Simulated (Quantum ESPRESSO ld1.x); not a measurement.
Species: the fermium ion Fm4+. Configuration: [Hg] 5f10 6p5 6f1 (not the ground configuration).

Method: non-relativistic Kohn-Sham, exchange-only B88, spin-unpolarised, spherical densities, point nucleus; relativity is left out, which matters for an element this heavy; computed with ld1.x of Quantum ESPRESSO 7.5.

Energy parts (hartree):
part                  energy
total             -31277.764
kinetic            31277.758
electron-nucleus  -74048.247
Hartree            11985.934
exchange            -493.209

Orbitals (lengths in bohr, moments of r in powers of bohr):
[
 {"orbital": "1s", "occ.": "2", "eigenvalue (hartree)": "-4392.07", "<r>": "0.01511", "<1/r>": "99.44"},
 {"orbital": "2s", "occ.": "2", "eigenvalue (hartree)": "-776.262", "<r>": "0.06305", "<1/r>": "23.67"},
 {"orbital": "2p", "occ.": "6", "eigenvalue (hartree)": "-753.275", "<r>": "0.05311", "<1/r>": "23.72"},
 {"orbital": "3s", "occ.": "2", "eigenvalue (hartree)": "-202.318", "<r>": "0.1560", "<1/r>": "9.390"},
 {"orbital": "3p", "occ.": "6", "eigenvalue (hartree)": "-190.855", "<r>": "0.1476", "<1/r>": "9.360"},
 {"orbital": "3d", "occ.": "10", "eigenvalue (hartree)": "-169.425", "<r>": "0.1274", "<1/r>": "9.322"},
 {"orbital": "4s", "occ.": "2", "eigenvalue (hartree)": "-54.5454", "<r>": "0.3279", "<1/r>": "4.325"},
 {"orbital": "4p", "occ.": "6", "eigenvalue (hartree)": "-49.0926", "<r>": "0.3259", "<1/r>": "4.254"},
 {"orbital": "4d", "occ.": "10", "eigenvalue (hartree)": "-38.8787", "<r>": "0.3191", "<1/r>": "4.117"},
 {"orbital": "4f", "occ.": "14", "eigenvalue (hartree)": "-24.5966", "<r>": "0.3003", "<1/r>": "3.910"},
 {"orbital": "5s", "occ.": "2", "eigenvalue (hartree)": "-13.3718", "<r>": "0.6605", "<1/r>": "2.065"},
 {"orbital": "5p", "occ.": "6", "eigenvalue (hartree)": "-11.1408", "<r>": "0.6830", "<1/r>": "1.978"},
 {"orbital": "5d", "occ.": "10", "eigenvalue (hartree)": "-7.16988", "<r>": "0.7420", "<1/r>": "1.785"},
 {"orbital": "5f", "occ.": "10", "eigenvalue (hartree)": "-2.42712", "<r>": "0.9536", "<1/r>": "1.365"},
 {"orbital": "6s", "occ.": "2", "eigenvalue (hartree)": "-3.14579", "<r>": "1.436", "<1/r>": "0.8995"},
 {"orbital": "6p", "occ.": "5", "eigenvalue (hartree)": "-2.47863", "<r>": "1.573", "<1/r>": "0.8145"},
 {"orbital": "6d", "occ.": "0", "eigenvalue (hartree)": "-1.46624", "<r>": "2.002", "<1/r>": "0.6304"},
 {"orbital": "6f", "occ.": "1", "eigenvalue (hartree)": "-0.67331", "<r>": "3.511", "<1/r>": "0.3516"},
 {"orbital": "7s", "occ.": "0", "eigenvalue (hartree)": "-1.15415", "<r>": "3.046", "<1/r>": "0.4158"}
]

The highest occupied level is 6f at -18.322 eV. The configuration is held as typed, so some empty levels lie below it. The density falls to 0.001 e/bohr^3 at r = 4.28 bohr.

Timing: the calculation behind this took 0.66 s on one thread (processor not recorded).
